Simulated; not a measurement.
# Molecular dynamics of BH4ISi

Input:

```yaml
crystal:
  periodic: [false, false, false]
  atoms:
    - { symbol: Si, position_ang: [-0.715326, 0.507891, -0.209006] }
    - { symbol: B, position_ang: [0.838634, -0.536064, 0.54993] }
    - { symbol: I, position_ang: [2.053804, -1.690789, -0.767569] }
    - { symbol: H, position_ang: [-1.676733, -0.438989, -0.852949] }
    - { symbol: H, position_ang: [-0.220445, 1.450376, -1.258239] }
    - { symbol: H, position_ang: [-1.4452, 1.291782, 0.832361] }
    - { symbol: H, position_ang: [1.165266, -0.584207, 1.705492] }
basis:
  gaussian: { orbitals: def2-SVP }
hamiltonian:
  xc: b3lyp
  dispersion: d4
md:
  timestep: 0.5
  n_steps: 150
  ensemble: nvt_langevin
  temperature: 300.0
  initial_velocities: maxwell_boltzmann
  seed: 18240
  friction: 0.05
  temperature_schedule:
    - { n_steps: 37, end_temperature: 300.0 }
    - { n_steps: 113, end_temperature: 75.0 }
scf:
  lower_state_search: "off"
```

Launched with:

```bash
$ dft run input.yaml --threads 1 --pin off --max-ram 2048MiB --backend cpu --events-out ev --progress --plain --runs-dir out
```

It starts from a relaxed structure.

Output, in part (step lines, the closing report, with atoms numbered from 0):

```
md step     0: t =     0.00 fs  T =   257.1 K (target 300.0 K)  F+E_penalty+E_count = -16720.23009530 eV  E_kin = 0.232668 eV  (14 SCF iters)
[... lines left out ...]
Total energy: -16720.13068438 eV, -614.4534693393 hartree
Atom 0 at    -0.548241     0.514253    -0.135383 Å, force     0.050815     0.959075     0.035505 eV/Å
Atom 1 at     0.969639    -0.546800     0.602511 Å, force    -0.773306     0.457994     1.293673 eV/Å
Atom 2 at     2.085237    -1.695235    -0.673425 Å, force     0.904430    -0.792842    -0.716726 eV/Å
Atom 3 at    -1.787155    -0.242565     0.203897 Å, force    -0.152553     0.023873    -0.023776 eV/Å
Atom 4 at    -0.443934     0.733648    -1.610829 Å, force    -0.091070    -0.134521     0.029585 eV/Å
Atom 5 at    -0.606879     1.909351     0.489574 Å, force    -0.087742    -0.529455    -0.110861 eV/Å
Atom 6 at     1.134249    -0.649276     1.811860 Å, force     0.149425     0.015876    -0.507401 eV/Å
Dipole moment:     0.052572    -0.053143     0.014630 e Å
```

The steps, from the saved trajectory:

| time (fs) | T (K) | potential energy less start (eV) |
| --- | --- | --- |
| 0.0 | 257 | 0.000 |
| 2.5 | 197 | 0.026 |
| 5.0 | 148 | 0.049 |
| 7.5 | 119 | 0.067 |
| 10.0 | 166 | 0.078 |
| 12.5 | 168 | 0.066 |
| 15.0 | 201 | 0.066 |
| 17.5 | 188 | 0.038 |
| 20.0 | 191 | 0.049 |
| 22.5 | 235 | 0.081 |
| 25.0 | 281 | 0.086 |
| 27.5 | 262 | 0.071 |
| 30.0 | 278 | 0.097 |
| 32.5 | 320 | 0.128 |
| 35.0 | 283 | 0.121 |
| 37.5 | 215 | 0.188 |
| 40.0 | 234 | 0.250 |
| 42.5 | 230 | 0.216 |
| 45.0 | 198 | 0.259 |
| 47.5 | 229 | 0.267 |
| 50.0 | 403 | 0.174 |
| 52.5 | 390 | 0.200 |
| 55.0 | 302 | 0.216 |
| 57.5 | 339 | 0.158 |
| 60.0 | 319 | 0.115 |
| 62.5 | 347 | 0.090 |
| 65.0 | 345 | 0.068 |
| 67.5 | 256 | 0.090 |
| 70.0 | 244 | 0.110 |
| 72.5 | 217 | 0.112 |
| 75.0 | 141 | 0.100 |

The run went to its last step. The schedule's set-point averaged 150 K over the second half and the system 275 K, so it lags behind the ramp. A run of 0.075 ps of so small a system gives no equilibrium averages.

The same pairs are bonded in the first frame and the last. Pairs count as bonded within 1.25 times the sum of covalent radii (0.12 Å more for H–H).

Last frame:

```xyz
7
Properties=species:S:1:pos:R:3
Si -0.548 0.514 -0.135
B 0.970 -0.547 0.603
I 2.085 -1.695 -0.673
H -1.787 -0.243 0.204
H -0.444 0.734 -1.611
H -0.607 1.909 0.490
H 1.134 -0.649 1.812
```

Time of the run: 6 min on 1 thread of Arm Neoverse V1, with other jobs on the host, peak memory 0.14 GiB.
